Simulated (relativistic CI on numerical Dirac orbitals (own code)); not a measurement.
# Sensitivity of the levels of Rf LXVII to α and to the nuclear radius

Method of calculation: Dirac-Coulomb-Breit CI, separate exchange-only KLI orbitals for each configuration, derivatives by finite differences, unscaled Slater integrals, QED left out (own radial code, finite nucleus).

Configurations in the expansion (outside the closed core [Ar] 3d10): 4s2.4p6.4d2, 4s2.4p6.4d.4f, 4s2.4p5.4d3, 4s.4p6.4d2.4f, 4s2.4p6.4f.5s, 4s2.4p6.4f2, 4s.4p6.4f3, 4p6.4d4, 4p5.4d5. Double excitations out of closed p, d and f shells are left out; levels of such configurations are missing from the list, as are those of other unlisted configurations, and high levels can miss mixing partners.

With x = (α/α₀)² − 1 an excitation energy changes as ω = ω₀ + qx; K = 2q/ω₀ is the relative enhancement. Terms are leading LS components, so labels can repeat. The field-shift factor is F = δν/δ⟨r²⟩ for the transition from the lowest level.

Lowest level 4s2.4p6.4d2 3F_2.

```tsv
Level	ω₀ (cm⁻¹)	q (cm⁻¹)	K	F (GHz/fm²)
4s2.4p6.4d2 3P_0	119119	9907	0.166	3.27
4s2.4p6.4d2 3F_3	881105	941400	2.14	151
4s2.4p6.4d2 3P_2	933222	941700	2.02	153
4s2.4p6.4d2 3P_1	954999	945500	1.98	154
4s2.4p6.4d2 1G_4	957247	941800	1.97	154
4s2.4p6.4d2 3F_4	1804352	1.882e+06	2.09	303
4s2.4p6.4d2 1D_2	1846736	1.886e+06	2.04	306
4s2.4p6.4d2 1S_0	1961424	1.886e+06	1.92	306
4s2.4p5.4d3 3D°_2	2218387	209400	0.189	170
4s2.4p5.4d3 3P°_1	2258654	224700	0.199	178
4s2.4p5.4d3 3P°_0	2266252	208400	0.184	180
4s2.4p5.4d3 3F°_3	2281878	207000	0.181	168
4s2.4p5.4d3 5F°_3	3038056	1.143e+06	0.753	316
```

At this charge energies of transitions that change n are usually good to better than 1 %, and those within a shell (Δn = 0) to a few per cent.
